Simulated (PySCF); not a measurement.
## Ionising HAt

TPSS; PySCF, scalar-relativistic core potentials, basis sets H cc-pVDZ, At cc-pVDZ-PP with ECP60. Neutral (UKS): singlet (closed shell), Re = 1.718 Å, ωe = 2122 cm⁻¹, De = 3.20 eV, HOMO -6.40 eV, LUMO -1.78 eV.

HAt⁺ (UKS): doublet (π ↑), Re = 1.734 Å, ωe = 2067 cm⁻¹. The energies at the minima are -262.99676 hartree for HAt and -262.62806 for HAt⁺.

Question: Work out the adiabatic ionisation energy, without and with harmonic zero-point energies (1 hartree = 27.2114 eV, 1 eV = 8065.5 cm⁻¹), and the change of the bond length.

Answer: At TPSS: 0.36870 hartree = 10.033 eV between the minima; the zero-point term (2067.0 − 2122.0)/2 cm⁻¹ = -0.003 eV makes it 10.029 eV. Re changes by +1.6 pm against the neutral. Minus the HOMO energy is 6.40 eV, -3.63 eV from the value between the minima; self-interaction puts the Kohn–Sham level too high, less so with exact exchange. The electron leaves a π orbital, which is non-bonding in a hydride.

Spin–orbit coupling is left out, which matters for elements this heavy, above all for dissociation energies. States were picked by a PBE0 search and need not be the measured ground states.
